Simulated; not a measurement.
Consider the ligand exchange at a B–C bond: `B/C=C/B` + `C[NH][ZnH]` → `B[N](C)[ZnH]` + `BC=C`.

Computed with an electronic-structure code on PBE0-D4/def2-TZVP structures; ΔE is electronic, products minus reactants. CCSD(T)/CBS adds triple-zeta CCSD(T) − MP2 to the extrapolated MP2 energy (def2 sets, frozen cores). Functionals use def2-TZVPP. Scalar relativity is left out up to krypton.

```json
{"level": "PBE-D4", "ΔE (kJ/mol)": "-152.8", "difference from CCSD(T)/CBS": "-0.2"}
{"level": "r2SCAN-D4", "ΔE (kJ/mol)": "-154.2", "difference from CCSD(T)/CBS": "-1.6"}
{"level": "PBE", "ΔE (kJ/mol)": "-151.2", "difference from CCSD(T)/CBS": "1.4"}
{"level": "PBE0", "ΔE (kJ/mol)": "-151.0", "difference from CCSD(T)/CBS": "1.6"}
{"level": "HF/def2-TZVPP", "ΔE (kJ/mol)": "-143.1", "difference from CCSD(T)/CBS": "9.5"}
{"level": "SCS-MP2/def2-TZVPP", "ΔE (kJ/mol)": "-154.6", "difference from CCSD(T)/CBS": "-2.0"}
{"level": "MP2/def2-QZVPP", "ΔE (kJ/mol)": "-154.0", "difference from CCSD(T)/CBS": "-1.4"}
{"level": "SCS-MP2/def2-QZVPP", "ΔE (kJ/mol)": "-151.7", "difference from CCSD(T)/CBS": "0.9"}
{"level": "HF/CBS(def2)", "ΔE (kJ/mol)": "-142.5", "difference from CCSD(T)/CBS": "10.1"}
{"level": "MP2/CBS(def2)", "ΔE (kJ/mol)": "-152.0", "difference from CCSD(T)/CBS": "0.6"}
{"level": "CCSD(T)/CBS", "ΔE (kJ/mol)": "-152.6", "difference from CCSD(T)/CBS": "0"}
```

Largest T1 diagnostic among the species: 0.016.

In def2-TZVPP, CCSD(T) changes the Hartree–Fock value by −14.5 kJ/mol (the triples alone add −2.9 kJ/mol) and MP2 changes it by −14.0 kJ/mol.

CCSD(T)/CBS has its own doubt, a few kJ/mol, so smaller differences from it don't rank the levels.

Wall times of runs on species here (8 to 10 atoms): PBE-D4/def2-TZVPP single point (4 runs), 1.4 to 2.5 s each on 2 to 4 threads; r2SCAN-D4/def2-TZVPP single point (4 runs), 2.2 to 4.7 s each on 2 to 4 threads; PBE0-D4/def2-TZVP relaxation (4 runs), 9 to 61 s each on 2 to 4 threads; PBE0-D4/def2-TZVP vibrational analysis (3 runs), 58 s to 2 min each on 2 threads. They ran on various AMD EPYC, Arm Neoverse and Intel Xeon processors (where recorded). Some hosts were shared, and the program was a development build.
